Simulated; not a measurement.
Values are calculated unless marked as measured or tabulated.
Cr3+, configuration [Ar] 3d3.

Level of theory: scalar-relativistic Kohn-Sham, PBE, spin-polarised, spherical densities, finite nucleus; open shells are filled with parallel spins first; Fermi nuclear charge, rms radius 3.6452 fm (a radial shooting solver on a logarithmic mesh with Libxc functionals).

Energy parts (Ry):
total: -2097.28210
kinetic: 2118.70853
electron-nucleus: -4944.91536
Hartree: 824.21452
exchange-correlation: -95.28979

Orbitals (lengths in bohr, moments of r in powers of bohr):
| orbital | occ. | eigenvalue (Ry) | <1/r> |
|---|---|---|---|
| 1s up | 1 | -435.1249 | 23.88 |
| 1s down | 1 | -435.1261 | 23.88 |
| 2s up | 1 | -52.02961 | 5.048 |
| 2s down | 1 | -51.93032 | 5.055 |
| 2p up | 3 | -44.18877 | 4.948 |
| 2p down | 3 | -44.11299 | 4.955 |
| 3s up | 1 | -8.38517 | 1.590 |
| 3s down | 1 | -8.12731 | 1.585 |
| 3p up | 3 | -6.25438 | 1.463 |
| 3p down | 3 | -6.00126 | 1.456 |
| 3d up | 3 | -2.97027 | 1.171 |
| 3d down | 0 | -2.73044 | 1.153 |
| 4s up | 0 | -2.17108 | 0.5526 |
| 4s down | 0 | -2.04416 | 0.5463 |
| 4p up | 0 | -1.69942 | 0.4838 |

The highest occupied level is 3d up at -40.413 eV. The spin density at the nucleus is -0.837 e/bohr^3 (1s -0.009, 2s -1.378, 3s 0.549). Spin moment in Bohr magnetons: 3. The density falls to 0.001 e/bohr^3 at r = 2.77 bohr. Summed over all electrons, <r^2> = 13.23 bohr^2, which gives a Langevin (diamagnetic) susceptibility term of -10.5 x 10^-6 cm^3/mol. For comparison, the ionisation energy in NIST's Atomic Spectra Database is 49.16 eV (semi-empirical). In exact Kohn-Sham theory the highest level is minus the ionisation energy, but local and semilocal functionals leave it too shallow, through self-interaction and a potential that decays too fast; potentials with the right tail come closer.

The calculation behind this took 0.2 s on one thread of Arm Neoverse N1. The host was shared, so the time is rough.
